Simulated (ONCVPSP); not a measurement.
# LDA (Perdew-Wang 92) ONCV dataset for antimony (Sb), fully relativistic all-electron reference.

ONCVPSP 4.0.1 was run on this input:

```
# ATOM AND REFERENCE CONFIGURATION
# atsym  z   nc   nv     iexc    psfile
  Sb 51.00    9    2  -001012      upf
#
#   n    l    f
    1    0    2.00
    2    0    2.00
    2    1    6.00
    3    0    2.00
    3    1    6.00
    3    2   10.00
    4    0    2.00
    4    1    6.00
    4    2   10.00
    5    0    2.00
    5    1    1.00
#
# PSEUDOPOTENTIAL AND OPTIMIZATION
# lmax
    1
#
#   l,   rc,      ep,       ncon, nbas, qcut
    0    1.95    0.00    4    9    3.30
    1    1.75    0.00    3    6    5.20
#
# LOCAL POTENTIAL
# lloc, lpopt,  rc(5),   dvloc0
    4    5    1.25    0.00
#
# VANDERBILT-KLEINMAN-BYLANDER PROJECTORs
# l, nproj, debl
    0    2    2.10
    1    2    3.50
#
# MODEL CORE CHARGE
# icmod, fcfact, rcfact
    1    0.15    0.00
#
# LOG DERIVATIVE ANALYSIS
# epsh1, epsh2, depsh
   -3.00    5.00    0.02
#
# OUTPUT GRID
# rlmax, drl
    6.00    0.01
#
# TEST CONFIGURATIONS
# ncnf
    4
# nvcnf
#   n    l    f
    2
    5    0    2.00
    5    1    3.00
#
    2
    5    0    2.00
    5    1    2.00
#
    2
    5    0    2.00
    5    1    0.00
#
    2
    5    0    1.00
    5    1    3.00
#
```

Command:

```bash
oncvpspr.x < Sb.dat > Sb.out
```

Resulting log (shortened: citation, most of the input echo, consistency checks and plot data are left out):

```
ONCVPSP  (Optimized Norm-Conservinng Vanderbilt PSeudopotential)
relativistic version 4.0.1

#   n    l    f        energy (Ha)
    1    0    2.00    -1.1123628D+03
    2    0    2.00    -1.6983254D+02
    2    1    6.00    -1.4977243D+02    -1.5901368D+02
    3    0    2.00    -3.3828406D+01
    3    1    6.00    -2.7694396D+01    -2.9399170D+01
    3    2   10.00    -1.9488234D+01    -1.9842935D+01
    4    0    2.00    -6.1341197D+00
    4    1    6.00    -4.3142307D+00    -4.6333320D+00
    4    2   10.00    -1.8911616D+00    -1.9374733D+00
    5    0    2.00    -1.0953305D+00
    5    1    1.00    -7.3953215D-01    -7.7283958D-01

Reference configufation results
  iterations    24
  all-electron total energy (Ha)   -6.47709880D+03

Begin loop to  construct optimized pseudo wave functions
and semi-local pseudopoentials for all angular momenta

   Wellstate for l =  0  n =  7 kap= -1
     eigenvalue =   1.0047
     asymptotic potential =   1.5047
     half-point radius =  4.0237

Calculating optimized projector #   1

 for l=   0

    Fraction of norm inside rc  0.460418
    Optimizing pswf for qcut=   3.30 a_B^-1,  ecut=   5.44 Ha
    Residual kinetic energy error=  4.63D-03 Ha

    Energy error per electron        Cutoff
         Ha          eV             Ha
         0.01000     0.27211        4.71
         0.00100     0.02721       15.66
         0.00010     0.00272       56.49
         0.00001     0.00027       65.42

Calculating optimized projector #   2

 for l=   0

    Fraction of norm inside rc  0.078833
    Optimizing pswf for qcut=   3.30 a_B^-1,  ecut=   5.44 Ha
    Residual kinetic energy error=  1.26D-02 Ha

    Energy error per electron        Cutoff
         Ha          eV             Ha
         0.01000     0.27211        5.59
         0.00100     0.02721       12.63
         0.00010     0.00272       36.32
         0.00001     0.00027       74.77

   Wellstate for l =  1  n =  7 kap= -2
     eigenvalue =   2.7605
     asymptotic potential =   3.2605
     half-point radius =  3.0611

Calculating optimized projector #   1

 for l=   1

    Fraction of norm inside rc  0.172193
    Optimizing pswf for qcut=   5.20 a_B^-1,  ecut=  13.52 Ha
    Residual kinetic energy error=  3.82D-04 Ha

    Energy error per electron        Cutoff
         Ha          eV             Ha
         0.01000     0.27211        3.19
         0.00100     0.02721        7.75
         0.00010     0.00272       36.65
         0.00001     0.00027       78.73

Calculating optimized projector #   2

 for l=   1

    Fraction of norm inside rc  0.078321
    Optimizing pswf for qcut=   5.20 a_B^-1,  ecut=  13.52 Ha
    Residual kinetic energy error=  1.39D-02 Ha

    Energy error per electron        Cutoff
         Ha          eV             Ha
         0.01000     0.27211       14.32
         0.00100     0.02721       42.39
         0.00010     0.00272       69.32

   Wellstate for l =  1  n =  7 kap=  1
     eigenvalue =   2.7272

Calculating optimized projector #   1

 for l=   1

    Fraction of norm inside rc  0.199045
    Optimizing pswf for qcut=   5.20 a_B^-1,  ecut=  13.52 Ha
    Residual kinetic energy error=  1.69D-04 Ha

    Energy error per electron        Cutoff
         Ha          eV             Ha
         0.01000     0.27211        4.10
         0.00100     0.02721        7.19
         0.00010     0.00272       29.10
         0.00001     0.00027       62.55

Calculating optimized projector #   2

 for l=   1

    Fraction of norm inside rc  0.080470
    Optimizing pswf for qcut=   5.20 a_B^-1,  ecut=  13.52 Ha
    Residual kinetic energy error=  1.12D-02 Ha

    Energy error per electron        Cutoff
         Ha          eV             Ha
         0.01000     0.27211       14.24
         0.00100     0.02721       50.96
         0.00010     0.00272       94.07

Construct Vanderbilt / Kleinmman-Bylander projectors

B matrix Hermiticity error, ll=  0  kap= -1
   1   2   -1.4116D-04

  Orthonormal projector coefficients  9.6248E+00  1.2227E+00

B matrix Hermiticity error, ll=  1  kap= -2
   1   2   -2.0560D-04

  Orthonormal projector coefficients -3.3301E+01  3.6911E+00

B matrix Hermiticity error, ll=  1  kap=  1
   1   2   -2.1979D-04

  Orthonormal projector coefficients  9.1483E+00  1.6951E+00

 Orthonormal scalar projector coefficients, l =  1
 -2.2127E+01  5.0497E+00  9.5181E-01  1.8571E-04

 Orthonormal spin-orbit projector coefficients, l =  1
 -2.2360E+01 -4.7387E+00  1.3555E-01 -5.5006E-03

Model core correction analysis
  based on d2Exc/dn_idn_j

d2excae - all-electron derivatives

   -2.115701D-02   -1.655117D-02
   -1.655159D-02   -1.379306D-02

d2excps - pseudofunction derivatives with no core correction

   -4.209753D-02   -2.994033D-02
   -2.994760D-02   -2.286335D-02

rms 2nd derivative error    1.482816E-02

Polynomial model core charge

d2excps - pseudofunction derivatives with core correction

   -2.782633D-02   -2.098447D-02
   -2.098551D-02   -1.686972D-02

rms 2nd derivative error    4.828547E-03

Pseudoatom total energy   -4.626056

Diagnostic tests using Vanderbilt-Kleinman-Bylander pseudopotentials
  relativistic with J = L +/- 1/2 projectors

   l  kap   rcore       rmatch      e in        delta e    norm test   slope test

   0  -1   1.9556021   2.0149784  -1.0953305  -0.0000032   1.0000621   1.0000856
   0  -1   1.9556021   2.0149784   1.0046695   0.0000011   1.0002527   1.0002527

   1  -2   1.7559690   1.8092840  -0.7395322  -0.0000567   0.9998334   1.0002180
   1   1   1.7559690   1.8092840  -0.7728396  -0.0000358   0.9999485   1.0003070
run_diag_r: lschvkbbe ERROR   2   1  -2  60  2.76046785E+00  2.43442106E+00
   1  -2   1.7559690   1.8092840   2.7604678  -0.3260468   0.1485019   0.3179728
   1   1   1.7559690   1.8092840   2.7386645   0.0002565   0.9996730   0.9996730

Diagnostic tests using Vanderbilt-Kleinman-Bylander pseudopotentials
  relativistic with scalar and spin-orbit non-local projectors

   l  kap   rcore       rmatch      e in        delta e    norm test   slope test

   0  -1   1.9556021   2.0149784  -1.0953305  -0.0000032   1.0000621   1.0000856
   0  -1   1.9556021   2.0149784   1.0046695   0.0000011   1.0002527   1.0002527

   1  -2   1.7559690   1.8092840  -0.7395322  -0.0000509   0.9998502   1.0001947
   1   1   1.7559690   1.8092840  -0.7728396  -0.0000490   0.9999318   1.0003914
run_diag_r: lschvkbbe ERROR   2   1  -2  60  2.76046785E+00  2.43442106E+00
   1  -2   1.7559690   1.8092840   2.7604678  -0.3260468   0.1485033   0.3179755
   1   1   1.7559690   1.8092840   2.7386645   0.0001450   0.9995186   0.9995186

Ghost test for J = L + 1/2

 Testing for bound ghosts
   n   l    E NL Schr. Eq   E Basis Diag.   E Cutoff

       0                       -3.180038     90.83  WARNING - GHOST(-)
   1   0       -1.095334       -1.094837     90.83

       1                      -17.314739     49.23  WARNING - GHOST(-)
       1                       -1.331871     49.23  WARNING - GHOST(-)
   2   1       -0.739589       -0.728633     49.23

 Testing for highly-localized positive-energy ghosts
       l    <radius>/rc     E Basis Diag.   E Cutoff

Ghost test for J = L - 1/2

 Testing for bound ghosts
   n   l    E NL Schr. Eq   E Basis Diag.   E Cutoff

       0                       -3.180038     90.83  WARNING - GHOST(-)
   1   0       -1.095334       -1.094837     90.83

   2   1       -0.772875       -0.764123     49.23

 Testing for highly-localized positive-energy ghosts
       l    <radius>/rc     E Basis Diag.   E Cutoff

       1        0.343689        2.492651     49.23  WARNING - GHOST(+)

Test configuration 0

   n   l kap    f        eae           eps        diff
   1   0  -1  2.0000-1112.36284813
   2   0  -1  2.0000 -169.83253745
   2   1  -2  4.0000 -149.77243161
   2   1   1  2.0000 -159.01367933
   3   0  -1  2.0000  -33.82840585
   3   1  -2  4.0000  -27.69439555
   3   1   1  2.0000  -29.39917009
   3   2  -3  6.0000  -19.48823384
   3   2   2  4.0000  -19.84293509
   4   0  -1  2.0000   -6.13411971
   4   1  -2  4.0000   -4.31423070
   4   1   1  2.0000   -4.63333201
   4   2  -3  6.0000   -1.89116163
   4   2   2  4.0000   -1.93747330
   5   0  -1  2.0000   -1.09533049   -1.09533370   -3.21E-06
   5   1  -2  0.6667   -0.73953215   -0.73958883   -5.67E-05
   5   1   1  0.3333   -0.77283958   -0.77287540   -3.58E-05

    Total energies and differences
      AE_ref= -6.47709880E+03  AE_tst= -6.47709880E+03  dif=  0.00E+00
      PS_ref= -4.62605640E+00  PS_tst= -4.62605640E+00  dif=  1.78E-15
      PSP excitation error= -1.78E-15

Test configuration 1

   n   l kap    f        eae           eps        diff
   1   0  -1  2.0000-1111.67134164
   2   0  -1  2.0000 -169.14599604
   2   1  -2  4.0000 -149.08534460
   2   1   1  2.0000 -158.32637994
   3   0  -1  2.0000  -33.14346650
   3   1  -2  4.0000  -27.00943208
   3   1   1  2.0000  -28.71412000
   3   2  -3  6.0000  -18.80335222
   3   2   2  4.0000  -19.15803076
   4   0  -1  2.0000   -5.45243325
   4   1  -2  4.0000   -3.63316033
   4   1   1  2.0000   -3.95200122
   4   2  -3  6.0000   -1.21364177
   4   2   2  4.0000   -1.25964620
   5   0  -1  2.0000   -0.48042498   -0.47836170    2.06E-03
   5   1  -2  2.0000   -0.17628523   -0.17520474    1.08E-03
   5   1   1  1.0000   -0.19951675   -0.19859968    9.17E-04

    Total energies and differences
      AE_ref= -6.47709880E+03  AE_tst= -6.47801022E+03  dif= -9.11E-01
      PS_ref= -4.62605640E+00  PS_tst= -5.53597600E+00  dif= -9.10E-01
      PSP excitation error= -1.50E-03

Test configuration 2

   n   l kap    f        eae           eps        diff
   1   0  -1  2.0000-1111.98976860
   2   0  -1  2.0000 -169.46274524
   2   1  -2  4.0000 -149.40228392
   2   1   1  2.0000 -158.64339177
   3   0  -1  2.0000  -33.45971026
   3   1  -2  4.0000  -27.32568592
   3   1   1  2.0000  -29.03040046
   3   2  -3  6.0000  -19.11957103
   3   2   2  4.0000  -19.47425646
   4   0  -1  2.0000   -5.76771862
   4   1  -2  4.0000   -3.94827264
   4   1   1  2.0000   -4.26718785
   4   2  -3  6.0000   -1.52757943
   4   2   2  4.0000   -1.57368933
   5   0  -1  2.0000   -0.76957341   -0.76807572    1.50E-03
   5   1  -2  1.3333   -0.44058815   -0.43970846    8.80E-04
   5   1   1  0.6667   -0.46869113   -0.46781596    8.75E-04

    Total energies and differences
      AE_ref= -6.47709880E+03  AE_tst= -6.47769666E+03  dif= -5.98E-01
      PS_ref= -4.62605640E+00  PS_tst= -5.22345052E+00  dif= -5.97E-01
      PSP excitation error= -4.71E-04

Test configuration 3

   n   l kap    f        eae           eps        diff
   1   0  -1  2.0000-1112.78096795
   2   0  -1  2.0000 -170.24554981
   2   1  -2  4.0000 -150.18598532
   2   1   1  2.0000 -159.42744917
   3   0  -1  2.0000  -34.23960572
   3   1  -2  4.0000  -28.10561306
   3   1   1  2.0000  -29.81048792
   3   2  -3  6.0000  -19.89939886
   3   2   2  4.0000  -20.25412688
   4   0  -1  2.0000   -6.54139933
   4   1  -2  4.0000   -4.72072700
   4   1   1  2.0000   -5.04015442
   4   2  -3  6.0000   -2.29391226
   4   2   2  4.0000   -2.34053116
   5   0  -1  2.0000   -1.44737713   -1.44960579   -2.23E-03
   5   1  -2  0.0000   -1.06294909   -1.06294909    0.00E+00
   5   1   1  0.0000   -1.10193514   -1.10193514    0.00E+00

    Total energies and differences
      AE_ref= -6.47709880E+03  AE_tst= -6.47618717E+03  dif=  9.12E-01
      PS_ref= -4.62605640E+00  PS_tst= -3.71365754E+00  dif=  9.12E-01
      PSP excitation error= -7.72E-04

Test configuration 4

   n   l kap    f        eae           eps        diff
   1   0  -1  2.0000-1112.04442299
   2   0  -1  2.0000 -169.51630763
   2   1  -2  4.0000 -149.45566355
   2   1   1  2.0000 -158.69676291
   3   0  -1  2.0000  -33.51397622
   3   1  -2  4.0000  -27.37990394
   3   1   1  2.0000  -29.08461549
   3   2  -3  6.0000  -19.17370435
   3   2   2  4.0000  -19.52838350
   4   0  -1  2.0000   -5.82137876
   4   1  -2  4.0000   -4.00151582
   4   1   1  2.0000   -4.32058443
   4   2  -3  6.0000   -1.57866945
   4   2   2  4.0000   -1.62494428
   5   0  -1  1.0000   -0.79999794   -0.79951145    4.86E-04
   5   1  -2  2.0000   -0.46364777   -0.46331974    3.28E-04
   5   1   1  1.0000   -0.49304230   -0.49268265    3.60E-04

    Total energies and differences
      AE_ref= -6.47709880E+03  AE_tst= -6.47737356E+03  dif= -2.75E-01
      PS_ref= -4.62605640E+00  PS_tst= -4.90073535E+00  dif= -2.75E-01
      PSP excitation error= -7.75E-05
```

Note: ghosts flagged at negative energy: s at -86.5 eV, p3/2 at -471.2 eV, p3/2 at -36.2 eV; GHOST(+) flagged for p1/2 at 67.8 eV. A true bound ghost makes a file unfit for plane-wave use.

The run took about 4.8 s on one core of a shared server CPU.
